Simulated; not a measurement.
C2H5GeNO can be A, `NC#C[O][GeH3]`, or B, `C=[N][GeH]1[CH2][O]1`.

Program: an electronic-structure code. Geometries: PBE0-D4/def2-TZVP. ΔE: electronic, gas phase. CCSD(T)/CBS adds triple-zeta CCSD(T) − MP2 to the extrapolated MP2 energy (def2 sets, frozen cores). DFT in def2-TZVPP. B3LYP here is the variant with VWN-RPA as its local correlation; programs differ in this. For Ge outer-core shells are correlated without core-valence functions, which leaves a few kJ/mol of doubt a bond. Scalar relativity is left out up to krypton. One conformer a species, not always the lowest.

(1) Which isomer does CCSD(T)/CBS put lower? Give the gap. (Best estimate.)

(2) Give E(B) − E(A) in kJ/mol with PBE-D4, MP2/def2-TZVPP, PBE0-D4, HF/def2-TZVPP, CCSD(T)/def2-TZVPP, B3LYP-D4, r2SCAN-D4. (Best estimate.)

Largest T1 diagnostic: 0.015.

Results:

(1) The calculation gave: B, by 68.7 kJ/mol.

(2) The program gave: PBE-D4 -63.6, MP2/def2-TZVPP -62.5, PBE0-D4 -54.4, HF/def2-TZVPP -17.7, CCSD(T)/def2-TZVPP -66.5, B3LYP-D4 -49.0, r2SCAN-D4 -63.3. None reverses the order clearly.

In def2-TZVPP, CCSD(T) changes the Hartree–Fock value by −48.8 kJ/mol (the triples alone add −8.7 kJ/mol) and MP2 changes it by −44.8 kJ/mol. From PBE to PBE0 (25 % exact exchange), in def2-TZVPP and without D4, E(B) − E(A) moves by +8.7 kJ/mol.

Wall times of runs on species here (10 atoms): PBE-D4/def2-TZVPP single point (2 runs), 1.6 to 2.1 s each; CCSD(T)/def2-TZVPP single point (2 runs), 1.8 to 2.8 min each. They ran on 4 threads of Arm Neoverse V2 or Intel Xeon Platinum 8488C. The hosts were shared with other jobs. The program was a development build.
